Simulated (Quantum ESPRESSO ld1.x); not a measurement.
Values are calculated unless marked as measured or tabulated.
Species: Cf3+. Configuration: [Rn] 5f8 7d1 (not the ground configuration). Code: ld1.x of Quantum ESPRESSO 7.5. Model: Dirac Kohn-Sham, PBEsol, spin-unpolarised, spherical densities, point nucleus; open shells fill j = l - 1/2 first.

Unscreened Slater integrals over Kohn-Sham orbitals (eV). Large and small components are both included. Empty in this configuration: 7d5/2.

integral,value
"F0(7d5/2,7d5/2)",4.8809
"F2(7d5/2,7d5/2)",2.7004
"F4(7d5/2,7d5/2)",1.8830
"F0(7d5/2,7d3/2)",4.9277
"F2(7d5/2,7d3/2)",2.7285
"G2(7d5/2,7d3/2)",2.7212
"G4(7d5/2,7d3/2)",1.8977
"F0(7d5/2,5f7/2)",6.4802
"F2(7d5/2,5f7/2)",0.99507
"F4(7d5/2,5f7/2)",0.44459
"G1(7d5/2,5f7/2)",0.32267
"G3(7d5/2,5f7/2)",0.29964
"G5(7d5/2,5f7/2)",0.24420
"F0(7d5/2,5f5/2)",6.4900
"F2(7d5/2,5f5/2)",0.97231
"F4(7d5/2,5f5/2)",0.43222
"G1(7d5/2,5f5/2)",0.30815
"G3(7d5/2,5f5/2)",0.28818
"G5(7d5/2,5f5/2)",0.23538
"F0(7d5/2,6p3/2)",6.2860
"F2(7d5/2,6p3/2)",1.4317
"G1(7d5/2,6p3/2)",0.83724
"G3(7d5/2,6p3/2)",0.59652
"F0(7d3/2,7d3/2)",4.9769
"F2(7d3/2,7d3/2)",2.7626
"F0(7d3/2,5f7/2)",6.5787
"F2(7d3/2,5f7/2)",1.0189
"G3(7d3/2,5f7/2)",0.30992
"G5(7d3/2,5f7/2)",0.25174
"F0(7d3/2,5f5/2)",6.5888
"F2(7d3/2,5f5/2)",0.99567
"G1(7d3/2,5f5/2)",0.32388
"G3(7d3/2,5f5/2)",0.29885
"F0(7d3/2,6p3/2)",6.3784
"F2(7d3/2,6p3/2)",1.4580
"G1(7d3/2,6p3/2)",0.80160
"G3(7d3/2,6p3/2)",0.57983
"F0(5f7/2,5f7/2)",22.441
"F2(5f7/2,5f7/2)",11.210
"F4(5f7/2,5f7/2)",7.3384
"F6(5f7/2,5f7/2)",5.3942
"F0(5f7/2,5f5/2)",22.707
"F2(5f7/2,5f5/2)",11.345
"F4(5f7/2,5f5/2)",7.4293
"G2(5f7/2,5f5/2)",11.328
"G4(5f7/2,5f5/2)",7.4199
"G6(5f7/2,5f5/2)",5.4559
"F0(5f7/2,6p3/2)",17.281
"F2(5f7/2,6p3/2)",7.4713
"G2(5f7/2,6p3/2)",4.5600
"G4(5f7/2,6p3/2)",3.4366
"F0(5f5/2,5f5/2)",22.984
"F2(5f5/2,5f5/2)",11.493
"F4(5f5/2,5f5/2)",7.5311
"F0(5f5/2,6p3/2)",17.385
"F2(5f5/2,6p3/2)",7.3945
"G2(5f5/2,6p3/2)",4.3633
"G4(5f5/2,6p3/2)",3.3113
"F0(6p3/2,6p3/2)",15.133
"F2(6p3/2,6p3/2)",8.3317

Run time: the calculation behind this took 2 s (wall time) on one thread (processor not recorded).
